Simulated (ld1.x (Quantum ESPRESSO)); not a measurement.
**PBE PAW dataset for Pb, scalar-relativistic all-electron reference.**

ld1.x (Quantum ESPRESSO) 7.5 input, shortened:

```
&input
   title='Pb', zed=82., rel=1, dft='PBE', iswitch=3,
   config='[Xe] 4f14 5d10 6s2 6p2'
 /
 &inputp
   pseudotype=3, lpaw=.true., tm=.true., lloc=-2, rcloc=1.35,
   nlcc=.true., rcore=0.85,
   which_augfun='BESSEL', rmatch_augfun=1.00
 /
6
6S  1  0   2.00   0.00  1.65  2.25  0.0
6S  1  0   0.00   2.30  1.65  2.25  0.0
5P  2  1   6.00   0.00  1.35  1.65  0.0
6P  3  1   2.00   0.00  1.35  1.65  0.0
5D  3  2  10.00   0.00  1.45  1.70  0.0
5D  3  2   0.00  -0.80  1.45  1.70  0.0
 &test
   configts(1)='5p6 5d10 6s2 6p2'
 /
```

All-electron outer shells of the reference configuration (PBE, scalar-relativistic, ld1.x):

```csv
shell,level (eV),outermost node (bohr),outermost maximum (bohr)
5s,-144.16,0.45,0.79
4f,-132.89,–,0.35
5p,-85.83,0.49,0.88
5d,-21.18,0.52,1.07
6s,-12.04,1.01,1.95
6p,-3.50,1.18,2.67
```

(1) What does a ghost test show?

(2) Is the overlap operator S = 1 + Σ q|β⟩⟨β| positive definite (Bessel basis up to 400 Ry)?

(3) Tests: 5p6 5d10 6s2 6p1; 5p6 5d10 6s2 6p0; 5p6 5d10 6s1 6p0; 5p6 5d9 6s2 6p3; 5p6 5d10 6s2 6p1.5; 5p5 5d10 6s2 6p2; 5p6 5d10 6s2 6p2.3. Which has the largest error in its energy relative to the reference configuration, and how large is it?

Results:

(1) Ghost state, extra bound levels that the all-electron valence spectrum of the same l lacks: s at -34.0 eV (p not tested). A true bound ghost makes a file unfit for plane-wave use.

(2) No: its lowest eigenvalue is -0.010, in the p channel, so the generalised eigenproblem breaks down once the basis is large enough.

(3) 5p5 5d10 6s2 6p2, with -298 meV (all-electron minus pseudo) on +92.95 eV.

Its overlap operator is not positive definite in a basis up to 400 Ry (lowest eigenvalue p -0.01), so the file is unfit for use: the generalised eigenproblem breaks down once the basis is large enough, and its test numbers describe a broken file.

Run time: the calculation behind this took 2.5 s on one thread (processor not recorded).
